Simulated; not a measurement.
Ideal-gas functions of C2H3ClFNSi (`C[Si](F)(Cl)C#N`) at 298.15 K and 1 bar, from a frequency run at PBE0-D4/def2-TZVP.

Molar mass 123.59 g/mol, point group C1 (symmetry number 1), electronic degeneracy 1, moments of inertia 193.949, 275.269, 329.803 u Å². Harmonic wavenumbers (cm⁻¹, unscaled): 113, 129, 151, 194, 247, 258, 375, 391, 518, 624, 758, 805, 815, 944, 1290, 1437, 1439, 2342, 3059, 3149, 3152.

Use S(trans) = R[1.5 ln M + 2.5 ln T − 1.1517]; rotational temperatures θ = 24.2544 K / I; S(rot) = R[ln(√π/σ · √(T³/θAθBθC)) + 1.5]; for each mode x = 1.438777 ν̃/T, S = R[x/(eˣ − 1) − ln(1 − e⁻ˣ)] and H = RT x/(eˣ − 1); 1 cm⁻¹ = 0.0119627 kJ/mol; R = 8.31446 J/(mol·K).

Q: By hand: the entropy, in J/(mol·K).

A: Translation 168.9. Rotation: θ = 0.1251, 0.0881, 0.0735 K, giving 117.9. Vibration, mode by mode: 13.46, 12.39, 11.13, 9.16, 7.33, 7.01, 4.43, 4.17, 2.57, 1.72, 1.02, 0.85, 0.82, 0.49, 0.12, 0.06, 0.06, 0.00, 0.00, 0.00, 0.00, in all 76.8. Electronic 0.0. Sum 363.6 J/(mol·K).

Q: By hand: H − E and G − E in kJ/mol, counted from the electronic energy.

A: Zero-point energy ½ × 22190 × 0.0119627 = 132.7; thermal vibration 12.8; translation, rotation and pV give 4 RT = 9.9. H − E = 155.4 kJ/mol, and G − E = 155.4 − 298.15 × 363.6/1000 = 47.0 kJ/mol.

Vibration gives 21 % of the entropy, 25.8 J/(mol·K) of it from the modes under 150 cm⁻¹: soft modes count most, and the harmonic formula is weakest for them. The sum counts one conformer and one mirror image; others add a mixing term.

Wall-clock times of runs on this molecule (9 atoms): PBE0-D4/def2-TZVP relaxation, 25 s; PBE0-D4/def2-TZVP vibrational analysis, 1.8 min. They ran on one NVIDIA H100 GPU, with 2 threads of AMD EPYC 7R13. The hosts and some GPUs were shared, and the program was a development build.
